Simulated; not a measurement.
Species: the cobalt ion Co+. Configuration: [Ne] 3s1 3p6 3d8 4d1 (not the ground configuration).

Method: Dirac Kohn-Sham, LDA (Slater exchange, Perdew-Wang correlation), spin-unpolarised, spherical densities, point nucleus; open shells fill j = l - 1/2 first; computed with a radial shooting solver on a logarithmic mesh with Libxc functionals.

Energy parts (Ry):
total: -2773.23847
kinetic: 2813.36139
electron-nucleus: -6629.17016
Hartree: 1155.39719
exchange-correlation: -112.82689

Orbitals (lengths in bohr, moments of r in powers of bohr; <r^-3> diverges for s and p1/2; r(90%) holds 90 % of the orbital's charge):
orbital  occ.  eigenvalue (Ry)  <r^-3>     <r^2>  r(90%)  small-component weight
1s1/2       2        -558.1574       -  0.004259   0.101                9.42e-03
2s1/2       2        -67.04877       -   0.07726   0.397                1.75e-03
2p1/2       2        -58.42226       -   0.06114   0.366                1.74e-03
2p3/2       4        -57.33286   535.3   0.06274   0.370                1.71e-03
3s1/2       1         -8.58336       -    0.6923    1.16                3.85e-04
3p1/2       2         -6.00190       -    0.7704    1.25                3.44e-04
3p3/2       4         -5.86422   68.09    0.7891    1.26                3.37e-04
3d3/2       4         -1.68876   6.290     1.319    1.74                2.24e-04
3d5/2       4         -1.67380   6.164     1.333    1.75                2.23e-04
4d3/2       1         -0.31199  0.2110     34.06    8.16                1.21e-05
4d5/2       0         -0.31150  0.2092     34.17    8.17                1.21e-05

The highest occupied level is 4d3/2 at -4.245 eV. The density falls to 0.001 e/bohr^3 at r = 4.06 bohr. Summed over all electrons, <r^2> = 50.59 bohr^2, which gives a Langevin (diamagnetic) susceptibility term of -40.1 x 10^-6 cm^3/mol.

Run time: the run behind this took 0.14 s (wall time) on one thread (processor not recorded).
